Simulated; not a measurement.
The gradient vanishes at this geometry of Ti(OH)4.

```xyz
9

Ti    -0.1220    -0.2166     0.2933
O      1.1565    -0.0860    -1.2648
H      1.8179     0.6143    -1.2280
O      0.6494     0.1550     1.8758
H      1.0370     0.5690     2.6409
O     -0.3706     1.3651    -0.9338
H     -0.7141     1.1728    -1.8142
O     -1.4335    -1.4398     0.0721
H     -2.0205    -2.1336     0.3588
```
Charge 0, spin multiplicity 3.

Task: Minimum or saddle, according to PBE0/def2-TZVP, unrestricted?

Result: Minimum. Vibrational wavenumbers (cm⁻¹): 87, 122, 137, 138, 168, 254, 284, 313, 340, 370, 435, 515, 552, 604, 672, 736, 786, 3850, 3858, 3996, 4001. At this point <S²> = 2.01. The multiplicity was held at 3; other spin states were not compared, and one may lie lower.
